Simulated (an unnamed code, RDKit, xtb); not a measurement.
System: C3H6O2, net charge 0, singlet state. SMILES: COC(C)=O

Atoms: C1, C2, O3, O4, C5, H6, H7, H8, H9, H10, H11. Bonds: C1-C2, C1-H6, C1-H7, C1-H8, C2-O3, C2-O4, O4-C5, C5-H9, C5-H10, C5-H11.

Optimised bond lengths (Å) and angles (degrees) at several levels: GFN-FF with xtb; MMFF94 with RDKit; GFN1-xTB with xtb; GFN2-xTB with xtb; B3LYP-D3(BJ)/def2-TZVP with the unnamed code. The GFN2-xTB structure has one small imaginary frequency (37i cm⁻¹), so it is not strictly a minimum at that level; the other optimisations were not followed by a frequency calculation.

```csv
coordinate,GFN-FF,MMFF94,GFN1-xTB,GFN2-xTB,B3LYP-D3(BJ)/def2-TZVP
C1-C2,1.492,1.498,1.507,1.505,1.504
C1-H6,1.089,1.094,1.087,1.085,1.086
C1-H7,1.089,1.093,1.089,1.087,1.091
C2-O3,1.212,1.223,1.201,1.201,1.204
C2-O4,1.361,1.361,1.337,1.341,1.349
O4-C5,1.390,1.428,1.428,1.420,1.436
C5-H9,1.093,1.095,1.094,1.092,1.089
C2-C1-H6,110.1,109.3,109.7,109.6,109.5
C2-C1-H7,110.5,109.8,109.2,109.4,109.9
```
